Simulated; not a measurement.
`[SiH3][O][Zn][Cl]` + H₂S → `[SH][Zn][Cl]` + silanol at 298.15 K and 1 bar (ligand exchange at a Zn–O bond).

Calculated with an electronic-structure code (gas phase, PBE0-D4/def2-TZVP geometries, no zero-point term in ΔE). CCSD(T)/CBS is the MP2 limit (def2-TZVPP, def2-QZVPP) plus CCSD(T) − MP2 in def2-TZVPP, frozen cores. This one scheme is used for every species. Scalar relativity is left out up to krypton. One conformer a species, not always the lowest.

```json
{"species": "`[SiH3][O][Zn][Cl]`", "CCSD(T)/CBS energy (Eh)": "-2604.33020", "H − E (kJ/mol)": "99.8", "S (J/(mol·K))": "363.4"}
{"species": "H₂S", "CCSD(T)/CBS energy (Eh)": "-398.97279", "H − E (kJ/mol)": "49.9", "S (J/(mol·K))": "205.7"}
{"species": "`[SH][Zn][Cl]`", "CCSD(T)/CBS energy (Eh)": "-2636.62673", "H − E (kJ/mol)": "42.0", "S (J/(mol·K))": "306.5"}
{"species": "`O[SiH3]`", "CCSD(T)/CBS energy (Eh)": "-366.69042", "H − E (kJ/mol)": "113.5", "S (J/(mol·K))": "257.8"}
```

H − E and S are ideal-gas, rigid-rotor, harmonic terms from PBE0-D4/def2-TZVP, for one conformer and one mirror image of each species. 1 Eh = 2625.50 kJ/mol, R = 8.31446 J/(mol·K).

By hand: ΔE, ΔH, ΔS and ΔG.

ΔE = (-2636.62673) + (-366.69042) − (-2604.33020) − (-398.97279) = -0.01416 Eh = -37.2 kJ/mol. Δ(H − E) = 42.0 + 113.5 − 99.8 − 49.9 = 5.8, so ΔH = -31.4 kJ/mol. ΔS = 306.5 + 257.8 − 363.4 − 205.7 = -4.8 J/(mol·K). ΔG = -31.4 − 298.15 × (-4.8)/1000 = -30.0 kJ/mol.

By hand: the equilibrium constant, and the temperature at which ΔG would vanish if ΔH and ΔS stayed fixed.

log₁₀ K = −ΔG/(RT ln 10) = 5.3. ΔG = 0 at ΔH/ΔS = 6542 K, far beyond where these terms or the molecules hold.

The number of gas molecules stays the same, so ΔS is small and ΔH decides. A doubt of 5 kJ/mol in ΔE shifts log₁₀ K by 0.9 here. Other conformers and mirror images would add mixing entropy, several J/(mol·K) or more a flexible species. Modes under 60 cm⁻¹, often nearly free rotors, make the harmonic entropy too high. These are equilibria of isolated gas molecules and say nothing of rates. Largest T1 diagnostic: 0.015 (customary marks: 0.02 for closed shells, 0.045 for open ones).

Wall-clock times of runs on species here (3 to 7 atoms): PBE0-D4/def2-TZVPP single point (4 runs), 0.25 to 3.1 s each on 2 to 4 threads; CCSD(T)/def2-TZVPP single point (2 runs), 0.3 to 5.5 s each on 2 threads; MP2/def2-QZVPP single point, 4.3 s on 2 threads; PBE0-D4/def2-TZVP relaxation (4 runs), 0.6 to 40 s each on 2 to 4 threads; CCSD(T)/def2-QZVPP single point, 8 s on 2 threads; PBE0-D4/def2-TZVP vibrational analysis (4 runs), 2.9 to 87 s each on 2 to 4 threads. They ran on Arm Neoverse V1 or Arm Neoverse V2 (where recorded). Some hosts were shared, so the times are rough. The program was a development build.
